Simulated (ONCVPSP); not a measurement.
Plane-wave convergence, ONCV potential for scandium

- Element: scandium (Sc)
- Generator: ONCVPSP 4.0.1
- Type: optimised norm-conserving Vanderbilt (ONCV)
- Functional: LDA (Perdew-Zunger)
- Relativity: scalar-relativistic
- Frozen core: [Ar]
- Valence charge: 3
- Reference configuration: 3d1 4s2
- Partial waves: 4s: rc 3.40 bohr, ncon 5, nbas 9, qcut 1.9 1/bohr, 2 projectors, debl 2.6 Ha; p scattering state at 0.38 Ha: rc 2.60 bohr, ncon 5, nbas 9, qcut 3.6 1/bohr, 2 projectors, debl 1.5 Ha; 3d: rc 2.90 bohr, ncon 5, nbas 9, qcut 4.6 1/bohr, 2 projectors, debl 0.4 Ha
- Local potential: polynomial inside 2.25 bohr (lpopt 5, dvloc0 0 Ha)
- Core correction: none

Task: For each optimised wave give the share of its norm inside rc, the residual kinetic energy above qcut (Ha) and the cutoffs (Ha) for errors of 10, 1, 0.1 and 0.01 mHa per electron.

Result:

```csv
wave,norm inside rc,residual KE,10 mHa,1 mHa,0.1 mHa,0.01 mHa
4s,0.475,2.0e-03,1.1,2.8,15.4,18.9
s projector 2,0.237,3.8e-01,11.1,22.3,25.5,27.7
p projector 1,0.163,9.2e-04,1.1,6.3,33.4,39.4
p projector 2,0.175,3.5e-02,9.0,40.7,49.2,53.9
3d,0.848,6.9e-04,8.3,10.4,29.8,36.2
d projector 2,0.191,1.3e-03,8.6,11.3,25.9,41.5
```

The occupied waves need 10 Ha and 30 Ha for 1 and 0.1 mHa. The cutoffs count occupied waves only; projector 2 of the p channel, the hardest unoccupied one, needs 41 Ha at the loose tolerance. Note: ghosts flagged at negative energy: p at -11.2 eV; GHOST(+) flagged for s at 63.1 eV. A true bound ghost makes a file unfit for plane-wave use. Its largest configuration-test error is +672 meV.

The ONCVPSP run behind this needed 4.3 s (wall time) on one thread (processor not recorded).
